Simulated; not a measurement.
Reaction (substitution at a C–O bond): `COB(Br)OC` + `NC(O)(F)F` → `CNC(O)(F)F` + `COB(O)Br`

Program: an electronic-structure code. Geometries: PBE0-D4/def2-TZVP. ΔE: electronic, gas phase. CBS: MP2 limit from def2 TZ/QZ plus the TZ coupled-cluster correction, frozen cores. DFT in def2-TZVPP. For Br outer-core shells are correlated without core-valence functions, which leaves a few kJ/mol of doubt a bond. Scalar relativity is left out up to krypton. Each species was taken in one conformer, which may not be the lowest.

```
     species  BHLYP energy (Eh)
 `COB(Br)OC`        -2829.36321
 `NC(O)(F)F`         -369.59221
`CNC(O)(F)F`         -408.88461
  `COB(O)Br`        -2790.07882
```

(1) Work out ΔE.

Largest T1 diagnostic among the species: 0.011.

Results:

(1) ΔE = (-408.88461) + (-2790.07882) − (-2829.36321) − (-369.59221) = -0.00801 Eh = -21.0 kJ/mol. CCSD(T)/CBS gives -25.6 kJ/mol.

Leaving LDA and LC-ωPBE aside and taking each functional with its dispersion term where it has one, the values, not all of them listed here, spread over 6.6 kJ/mol, from PBE-QIDH to BLYP-D4. LDA lies −4.8 kJ/mol from PBE without D4. In def2-TZVPP, CCSD(T) changes the Hartree–Fock value by −6.7 kJ/mol (the triples alone add −0.6 kJ/mol) and MP2 changes it by −9.5 kJ/mol.

Wall times of runs on species here: CCSD(T)/def2-TZVPP single point (4 runs), 11 s to 5.2 min each. They ran on 2 to 4 threads of Arm Neoverse V1 (where recorded), plus one NVIDIA H100 GPU for one of the runs. Some shared hosts and GPUs; development build.
